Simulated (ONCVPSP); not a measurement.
Plane-wave convergence, ONCV potential for Si

Si (Z = 14), optimised norm-conserving Vanderbilt (ONCV), made with ONCVPSP 4.0.1 (LDA (Perdew-Zunger), non-relativistic). Core [He], reference 2s2 2p6 3s1.75 3p2.25. Waves: 2s+3s: rc 0.90 bohr, ncon 4, nbas 8, qcut 10.9 1/bohr, 2 projectors; 2p+3p: rc 0.85 bohr, ncon 4, nbas 6, qcut 20.3 1/bohr, 3 projectors, debl 0.5 Ha; d scattering state at 0.09 Ha: rc 0.80 bohr, ncon 3, nbas 8, qcut 14.1 1/bohr, 1 projector. Local part: polynomial inside 0.55 bohr (lpopt 3, dvloc0 0 Ha). Core correction: Teter function, fcfact 2, rcfact 1.05.

**Question.** For each optimised wave give the share of its norm inside rc, the residual kinetic energy above qcut (Ha) and the cutoffs (Ha) for errors of 10, 1, 0.1 and 0.01 mHa per electron.

**Answer.**

```csv
wave,norm inside rc,residual KE,10 mHa,1 mHa,0.1 mHa,0.01 mHa
2s,0.901,2.5e-05,22.6,29.0,46.4,130.2
3s,0.041,2.4e-05,17.0,23.9,47.4,88.4
2p,0.873,1.0e-07,98.8,119.7,136.2,148.7
3p,0.024,9.4e-10,72.3,101.6,126.3,147.0
p projector 3,0.015,5.1e-10,67.3,98.0,123.7,145.4
d projector 1,0.001,5.9e-08,4.2,16.4,38.2,61.1
```

The occupied waves need 120 Ha and 136 Ha for 1 and 0.1 mHa. Rows with under 1 % of the norm inside rc give no meaningful cutoff.

Cost: the ONCVPSP run behind this needed 3.3 s of wall time on one thread (processor not recorded).
